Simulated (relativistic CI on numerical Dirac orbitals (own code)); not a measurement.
**Calculated levels, Cf51+**

Method of calculation: Dirac-Coulomb-Breit CI, orbitals from a KLI potential per configuration, model QED (radiative potential, 1s self-energy scaled to tabulated hydrogen-like ionisation energies), unscaled Slater integrals (own radial code, finite nucleus).

Configurations in the expansion (outside the closed core [Ar] 3d10): 4s2.4p6.4d10.4f, 4s2.4p6.4d9.4f2, 4s2.4p5.4d10.4f2, 4s2.4p6.4d10.5s, 4s2.4p6.4d10.5p, 4s.4p6.4d10.4f2, 4s2.4p6.4d9.4f.5s, 4s2.4p6.4d10.5d, 4s2.4p6.4d10.5f, 4s2.4p6.4d9.4f.5p, 4s2.4p6.4d10.5g, 4s2.4p6.4d10.6s, 4s2.4p5.4d10.4f.5s, 4s2.4p6.4d10.6p, 4s2.4p6.4d9.4f.5f, 4s2.4p6.4d10.6d, 4s2.4p6.4d10.6f, 4s.4p6.4d10.5s2, 4s2.4p6.4d10.7s, 4s2.4p6.4d10.7p, 4s.4p6.4d10.4f.5p, 4s.4p6.4d10.5p2, 4s2.4p6.4d10.8s, 4p6.4d10.4f3, 4p6.4d9.4f4, 4p5.4d10.4f4, 4p6.4d9.4f3.5s. Double excitations out of closed p, d and f shells are left out; levels of such configurations are missing from the list, as are those of other unlisted configurations, and high levels can miss mixing partners. These lack a partner that the ground configuration has and come out too high: 4s2.4p6.4d9.4f.5p, 4s2.4p5.4d10.4f.5s, 4s2.4p6.4d9.4f.5f.

The lowest level is 4s2.4p6.4d10.4f 2F°_5/2, with 100 % of that term; Hund's rules for 4s2.4p6.4d10.4f give 2F° with J = 5/2, in agreement.

| No. | Configuration | Term | J | E (cm⁻¹) | % | Next component (%) | Landé g |
| --- | --- | --- | --- | --- | --- | --- | --- |
| 1 | 4s2.4p6.4d10.4f | 2F° | 5/2 | 0 | 100 |  | 0.849 |
| 2 | 4s2.4p6.4d10.4f | 2F° | 7/2 | 178668 | 100 |  | 1.135 |
| 3 | 4d9.4f2(3H) | 4F | 3/2 | 2528349 | 86 | 11 2D | 0.461 |
| 4 | 4d9.4f2(3H) | 4F | 5/2 | 2528508 | 38 | 30 4G | 0.899 |
| 5 | 4d9.4f2(3H) | 4G | 7/2 | 2558842 | 35 | 23 2F | 0.981 |
| 6 | 4d9.4f2(3H) | 2K | 13/2 | 2577242 | 45 | 32 4K | 0.972 |
| 7 | 4d9.4f2(3H) | 4H | 9/2 | 2594015 | 32 | 24 2G | 0.978 |
| 8 | 4d9.4f2(3F) | 4F | 5/2 | 2603849 | 24 | 23 2D | 1.014 |
| 9 | 4d9.4f2(3H) | 4I | 11/2 | 2610368 | 31 | 27 2I | 0.968 |
| 10 | 4d9.4f2(3F) | 4D | 3/2 | 2635213 | 37 | 19 4F | 1.101 |
| 11 | 4d9.4f2(3F) | 4G | 7/2 | 2639671 | 33 | 23 2F | 1.015 |
| 12 | 4d9.4f2(3F) | 4P | 1/2 | 2657575 | 56 | 23 4D | 1.784 |
| 13 | 4d9.4f2(3F) | 2H | 9/2 | 2668589 | 30 | 26 4H | 0.998 |
| 14 | 4d9.4f2(3H) | 4F | 7/2 | 2696248 | 41 | 25 4D | 1.175 |
| 15 | 4d9.4f2(3F) | 4F | 9/2 | 2724006 | 44 | 36 4G | 1.206 |
| 16 | 4d9.4f2(3H) | 4K | 15/2 | 2727258 | 71 | 24 2K | 1.082 |
| 17 | 4d9.4f2(3H) | 4F | 5/2 | 2730094 | 45 | 36 2F | 0.960 |
| 18 | 4d9.4f2(3F) | 4H | 11/2 | 2746613 | 50 | 32 4G | 1.153 |
| 19 | 4d9.4f2(1I) | 2G | 7/2 | 2749588 | 37 | 34 4D | 1.105 |
| 20 | 4d9.4f2(3P) | 4D | 5/2 | 2756752 | 26 | 24 2D | 1.158 |
| 21 | 4d9.4f2(3F) | 4H | 13/2 | 2758563 | 39 | 32 2I | 1.125 |
| 22 | 4d9.4f2(3H) | 2H | 9/2 | 2774034 | 45 | 30 2G | 0.997 |
| 23 | 4d9.4f2(1I) | 2L | 17/2 | 2776417 | 64 | 36 4K | 1.093 |
| 24 | 4d9.4f2(3F) | 4D | 5/2 | 2778696 | 35 | 27 2F | 1.177 |
| 25 | 4d9.4f2(3H) | 4I | 13/2 | 2783744 | 41 | 26 2K | 1.057 |
| 26 | 4d9.4f2(1G) | 2H | 11/2 | 2788107 | 34 | 26 2I | 1.057 |
| 27 | 4d9.4f2(3H) | 4G | 9/2 | 2788123 | 51 | 21 2H | 1.111 |
| 28 | 4d9.4f2(1G) | 2D | 3/2 | 2788463 | 60 | 15 2P | 0.939 |
| 29 | 4d9.4f2(3F) | 2G | 7/2 | 2791654 | 29 | 27 2F | 1.087 |
| 30 | 4d9.4f2(3F) | 4D | 1/2 | 2799284 | 45 | 40 2P | 0.659 |

Energies count from the lowest computed level; ° marks odd parity. Percentages are summed over parent terms; the parents shown are those of the largest component, closed shells are left out there.

The mean weight of the leading LS term, summed over parents, in these 30 levels is 47 %, and that of the leading jj configuration (from the same eigenvectors) 95 %, so jj coupling describes them better and the LS labels are nominal.

At this charge energies of transitions that change n are usually good to better than 1 %, and those within a shell (Δn = 0) to a few per cent.

LS names give the leading component of a level, which can be under half, so a name can repeat, a term be missing and a line seem to break the LS rules.

The run behind this took 3.6 s of wall time on one thread of Arm Neoverse V1. The host was shared, so the time is rough.
